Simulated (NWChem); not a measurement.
```json
[
 {"": "A", "SMILES": "[SiH3]O[Te]Cl", "formula": "SiH3TeOCl", "geometry optimised at": "PBE0/def2-SVP"},
 {"": "B", "SMILES": "[SiH3][O][Zn][Cl]", "formula": "ZnSiH3OCl", "geometry optimised at": "PBE0/def2-SVP"},
 {"": "C", "SMILES": "[SiH3][O][Be][Cl]", "formula": "BeSiH3OCl", "geometry optimised at": "PBE0/def2-SVP"},
 {"": "D", "SMILES": "[SiH3][O][Cd][Cl]", "formula": "CdSiH3OCl", "geometry optimised at": "PBE0/def2-SVP"}
]
```

### Question
Rank by lowest singlet excitation energy, lowest first, as NWChem gives it at CAM-B3LYP/def2-SVPD, TDA; def2 core potentials past Kr. Flexible species stand in one conformer each, which need not be the lowest.

### Answer
A (2.42 eV), D (5.13 eV), B (5.78 eV), C (7.35 eV)
